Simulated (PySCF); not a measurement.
The aim was a calculation of OSe (SMILES O=[Se]), triplet, at a GFN2-xTB geometry with B3LYP/def2-SVPD, IEF-PCM(water) (PySCF).

Input for PySCF:
```python
from pyscf import gto, scf, dft, solvent

mol = gto.Mole()
mol.atom = '''
    O    -0.000000   -0.000000   -1.298509
    Se    0.000000    0.000000    0.305532
'''
mol.basis = 'def2-svpd'
mol.charge = 0
mol.spin = 2
mol.verbose = 4
mol.build()

mf = dft.UKS(mol)
mf.xc = 'b3lyp'
mf.PCM()
mf.kernel()
```

Output, abridged:

```
PySCF version 2.14.0

[INPUT] verbose = 4
[INPUT] num. atoms = 2
[INPUT] num. electrons = 42
[INPUT] charge = 0
[INPUT] spin (= nelec alpha-beta = 2S) = 2
[INPUT] symmetry False subgroup None
[INPUT] Mole.unit = angstrom
[INPUT] Symbol           X                Y                Z      unit          X                Y                Z       unit  Magmom
[INPUT]  1 O      0.000000000000   0.000000000000  -1.298509000000 AA    0.000000000000   0.000000000000  -2.453826380283 Bohr   0.0
[INPUT]  2 Se     0.000000000000   0.000000000000   0.305532000000 AA    0.000000000000   0.000000000000   0.577371802291 Bohr   0.0

nuclear repulsion = 89.7334927038897
number of shells = 24
number of NR pGTOs = 116
number of NR cGTOs = 64
basis = def2-svpd
ecp = {}

******** <class 'pyscf.dft.uks.UKS'> ********
method = UKS
initial guess = minao
damping factor = 0
level_shift factor = 0
DIIS = <class 'pyscf.scf.diis.CDIIS'>
diis_start_cycle = 1
diis_space = 8
diis_damp = 0
SCF conv_tol = 1e-09
SCF conv_tol_grad = None
SCF max_cycles = 50
direct_scf = True
direct_scf_tol = 1e-13
number electrons alpha = 22  beta = 20
XC library pyscf.dft.libxc version 7.1.2
    S. Lehtola, C. Steigemann, M. J. T. Oliveira, and M. A. L. Marques,  SoftwareX 7, 1–5 (2018)
XC functionals = b3lyp
    P. J. Stephens, F. J. Devlin, C. F. Chabalowski, and M. J. Frisch,  J. Phys. Chem. 98, 11623 (1994)
radial grids:
    Treutler-Ahlrichs [JCP 102, 346 (1995); DOI:10.1063/1.469408] (M4) radial grids

becke partition: Becke, JCP 88, 2547 (1988); DOI:10.1063/1.454033
pruning grids: <function nwchem_prune>
grids dens level: 3
symmetrized grids: False
atomic radii adjust function: <function treutler_atomic_radii_adjust>
small_rho_cutoff = 0
Set gradient conv threshold to 3.16228e-05
tot grids = 34512
init E= -2475.6800764804

cycle= 1 E= -2476.24421839458  delta_E= -0.564  |g|= 0.602  |ddm|= 1.36
cycle= 2 E= -2474.79284839446  delta_E= 1.45  |g|= 1.79  |ddm|= 1.68
cycle= 3 E= -2476.40360080426  delta_E= -1.61  |g|= 0.0665  |ddm|= 1.32
cycle= 4 E= -2476.40335329917  delta_E= 0.000248  |g|= 0.0802  |ddm|= 0.135
cycle= 5 E= -2476.40590079657  delta_E= -0.00255  |g|= 0.0292  |ddm|= 0.043
cycle= 6 E= -2476.40625280554  delta_E= -0.000352  |g|= 0.0114  |ddm|= 0.0209
cycle= 7 E= -2476.40631098811  delta_E= -5.82e-05  |g|= 0.000561  |ddm|= 0.0114
cycle= 8 E= -2476.40631122259  delta_E= -2.34e-07  |g|= 0.000157  |ddm|= 0.000887
cycle= 9 E= -2476.40631124296  delta_E= -2.04e-08  |g|= 5.02e-05  |ddm|= 0.000326
cycle= 10 E= -2476.40631124552  delta_E= -2.56e-09  |g|= 6.9e-06  |ddm|= 0.000111
cycle= 11 E= -2476.40631124558  delta_E= -5.96e-11  |g|= 1.43e-06  |ddm|= 1.95e-05
Extra cycle  E= -2476.40631124558  delta_E= 5.91e-12  |g|= 2.72e-06  |ddm|= 3.36e-06
converged SCF energy = -2476.40631124558  <S^2> = 2.0083115  2S+1 = 3.0055359
```

Q: Find the mistake and give the fix.

A: mf.PCM() returns a new object, which wasn't kept. The run ends without an error, but with the wrong result: -2476.40631 Eh against -2476.41072 Eh for the correct input (2.77 kcal/mol). Mend: mf = mf.PCM().
```diff
 mf.xc = 'b3lyp'
-mf.PCM()
+mf = mf.PCM()
+mf.with_solvent.method = 'IEF-PCM'
+mf.with_solvent.eps = 78.3553
 mf.kernel()
```
